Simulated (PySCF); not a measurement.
How PBE and B3LYP compare on the dipole moment of molecules with a metal or metalloid centre.

Values in D, from PySCF. Where two bases are given, the first is that of PBE. B3LYP is a level with its own limits.

```
system                                            basis   PBE  B3LYP  PBE − B3LYP
--------------------------------------------  ---------  ----  -----  -----------
Ge(H)(Vi)2(NMe2) singlet                       def2-SVP  0.65   0.69        -0.03
F[Si](F)(F)[Ge]([Cl])([Cl])[Cl] singlet       def2-TZVP  0.22   0.16         0.07
Nb(Cl)5 singlet                               def2-TZVP  0.00   0.00         0.00
In(F)2(Me) singlet                            def2-TZVP  4.49   4.70        -0.21
Sn(Cl)3(Et) singlet                           def2-TZVP  3.98   4.04        -0.06
CB(C)[S][Al]([CH3])[CH3] singlet               def2-SVP  1.89   1.88         0.01
[CH3][Al]([CH3])[CH2]C[SiH2]F singlet          def2-SVP  2.24   2.29        -0.05
Hf(Br)4 singlet                               def2-TZVP  0.00   0.00         0.00
Sn(I)4 singlet                                def2-TZVP  0.00   0.00         0.00
F[SiH2]O[SiH2][O][GeH3] singlet               def2-TZVP  2.42   2.52        -0.11
In(Me)2(NHMe) singlet                         def2-TZVP  0.84   0.96        -0.12
Mg(Me)(OMe) singlet                           def2-TZVP  0.56   0.46         0.10
Ga(Me)2(OEt) singlet                           def2-SVP  0.77   0.85        -0.08
Zn(NH2)(SeH) singlet                          def2-TZVP  1.85   1.88        -0.03
Sn(All)(H)3 singlet                           def2-TZVP  0.53   0.54         0.00
In(Me)(Et)(OH) singlet                        def2-TZVP  2.13   2.29        -0.16
In(Me)(Vi)(OMe) singlet                       def2-TZVP  1.74   1.90        -0.16
B(F)(H)(SiH3) singlet                         def2-TZVP  0.42   0.52        -0.10
Al(H)(Me)(OiPr) singlet                        def2-SVP  1.16   1.12         0.04
Sn(H)3(Me) singlet                            def2-TZVP  0.78   0.76         0.02
Te(Et)(SeH) singlet                           def2-TZVP  1.64   1.67        -0.03
[CH3][Ge]([CH3])([CH3])/[CH]=C/B(O)O singlet   def2-SVP  1.26   1.33        -0.07
Sn(H)2(Me)(NMe2) singlet                      def2-TZVP  0.75   0.76        -0.01
B(CCH)(OH)(OMe) singlet                       def2-TZVP  1.02   1.05        -0.03
```

### Question
What do these rows say about the size and sign of the difference from B3LYP?

### Answer
The mean difference from B3LYP is -0.04 D (median -0.03) and the mean absolute one 0.06 D (median 0.05); PBE lies above in 7 and below in 17 of 24 cases. It is closest for Nb(Cl)5 singlet (0.00), Hf(Br)4 singlet (0.00), Sn(I)4 singlet (0.00) and furthest off for In(F)2(Me) singlet (-0.21), In(Me)(Et)(OH) singlet (-0.16), In(Me)(Vi)(OMe) singlet (-0.16).
